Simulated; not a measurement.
Species: [Cd(OCH3)(Br)] (charge 0, multiplicity 1).

Task: Give a relaxed geometry from r2SCAN-D4/def2-SVP run with an electronic-structure code.

Result: Several could match; the one computed here: the end point of this relaxation (other conformers can exist).
Z-matrix (Å, degrees):
```
O
C 1 1.4026
H 2 1.1062 1 108.07
H 2 1.1100 3 106.67 1 122.76
H 2 1.1100 3 106.67 4 114.49
Cd 1 1.9709 2 122.51 3 -180.00
Br 6 2.4033 2 161.33 3 -180.00
```
